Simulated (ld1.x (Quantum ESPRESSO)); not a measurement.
The numbers below are computed, except where a source is named.
## Hardness and transferability of assorted potentials

Generated with ld1.x 7.5 (TM, RRKJ, ultrasoft, PAW), atompaw 4.2 or ONCVPSP 4.0.1. The cutoff is in Ry: for ld1.x and atompaw files where the sum of valence levels is converged to 10 mRy in a Bessel basis, for ONCV files where the hardest occupied wave has 1 mHa per electron of residual kinetic energy. The error is the largest all-electron minus pseudo excitation energy over each file’s own test configurations (ionisations up to +4, promotions, holes and added fractions of an electron), all of which were solved. The labels leave out finer settings (local radius, basis sizes, second energies), which also bear on the numbers. Spin-polarised tests are not counted. The rows are a selection from randomly drawn settings: files with unsolved tests, undetermined cutoffs or missed reference levels are left out.

A true bound ghost makes a file unfit for plane-wave use even where its test errors are small: the radial tests pick states by their node count and pass the ghost by.

```csv
element,potential,cutoff (Ry),largest error (meV),bound ghosts
P,"ultrasoft, PBE, scalar-relativistic, rc 1.40/1.88/1.78 (spd), local smoothed, core correction no, reference 3s1.75 3p3.25",18,+53,none
Cl,"PAW, PBE, non-relativistic, rc 1.10/1.15/0.90 (spd), local d, core correction yes, reference 3s2 3p4",35,-15,s
Se,"TM semilocal, BLYP, scalar-relativistic, rc 1.45/1.40 (sp), local s, core correction no, reference 4s2 4p4",45,+271,none
Se,"TM, PBEsol, scalar-relativistic, rc 1.50/1.40/1.18 (spd), local d, core correction yes, reference 3d10 4s1.5 4p4.5",230,-534,"s, p"
Xe,"TM, PBE, scalar-relativistic, rc 1.60/1.65/1.20 (spd), local s, core correction yes, reference 4d10 5s2 5p5",140,-577,none
Po,"ultrasoft, PBE, fully relativistic, rc 1.75/2.25/2.15 (spd), local smoothed, core correction no, reference 6s2 6p4",12,+41,d3/2
At,"TM, PBE, scalar-relativistic, rc 1.34/1.52 (sp), local p, core correction no, reference 6s2 6p5",140,+141,s
```

Task: Fill in the row for P: ultrasoft, PBEsol, non-relativistic, rc 1.80/1.85 (sp), local smoothed, core correction no, reference 3s2 3p3.

Result: cutoff 12 Ry, largest error +16 meV, bound ghosts: none.

Timing: 8 timed runs behind this needed 0.96 to 3.5 s of wall time each (median 1.5 s), on one thread (processor not recorded).
